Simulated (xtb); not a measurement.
methyl(prop-1-en-2-yl)silane (C4H10Si), SMILES C=C(C)[SiH2]C. All values are semi-empirical tight-binding results from xtb (GFN2-xTB unless named), good for trends rather than for accurate numbers. Coordinates come from a GFN2-xTB optimisation. One conformer was computed; it need not be the lowest.

| Quantity | Value |
|---|---|
| orbital gap | 4.65 eV |
| dipole moment | 0.67 D |
| zero-point energy | 76.3 kcal/mol |
| G − E(el) at 298.15 K (modified RRHO) | 56.3 kcal/mol |
| static polarisability (D4 model) | 78.6 bohr³ |
| solvation energy, GFN2-xTB/ALPB(water) | -0.2 kcal/mol |
| solvation energy, GFN2-xTB/ALPB(ether) | -4.5 kcal/mol |
